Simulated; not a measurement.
Consider the ligand exchange at the In–C bond: `FC[CH2][InH][SH]` + H₂S → `[SH][InH][SH]` + `CCF`.

Calculated with an electronic-structure code (gas phase, PBE0-D4/def2-TZVP geometries, no zero-point term in ΔE). CCSD(T)/CBS is the MP2 limit (def2-TZVPP, def2-QZVPP) plus CCSD(T) − MP2 in def2-TZVPP, frozen cores. This one scheme is used for every species. Functionals use def2-TZVPP. def2 core potentials past Kr. For In outer-core shells are correlated without core-valence functions, which leaves a few kJ/mol of doubt a bond. One conformer a species, not always the lowest. Close contacts that the SMILES don't draw, and that count in the energies: In···F 2.64 Å in `FC[CH2][InH][SH]`.

CCSD(T)/CBS gives -102.8 kJ/mol.

Question: Another level gave -114.8 kJ/mol. Which?
A. HF/def2-TZVPP
B. PBE/def2-TZVPP
C. CCSD/def2-TZVPP
D. r2SCAN0/def2-TZVPP

Answer: D. r2SCAN0 -114.8, PBE -110.6, CCSD/def2-TZVPP -104.7, HF/def2-TZVPP -128.4 kJ/mol.

Largest T1 diagnostic among the species: 0.014.

Leaving LDA and LC-ωPBE aside and taking each functional with its dispersion term where it has one, the values, not all of them listed here, spread over 11.5 kJ/mol, from BHLYP-D4 to ωB97M-V. LDA lies +7.4 kJ/mol from PBE without D4. From BLYP to BHLYP (50 % exact exchange), in def2-TZVPP and without D4, ΔE moves by −6.2 kJ/mol.

CCSD(T)/CBS has its own doubt, a few kJ/mol and more with outer-core shells, so smaller differences from it don't rank the levels.

Wall times of runs on species here (3 to 11 atoms): PBE0-D4/def2-TZVPP single point (4 runs), 0.25 to 4.3 s each; PBE0-D4/def2-TZVP vibrational analysis (4 runs), 2.9 s to 3.7 min each. They ran on 2 to 4 threads of AMD EPYC 7R13 or Arm Neoverse V1 (where recorded). Some hosts were shared, and the program was a development build.
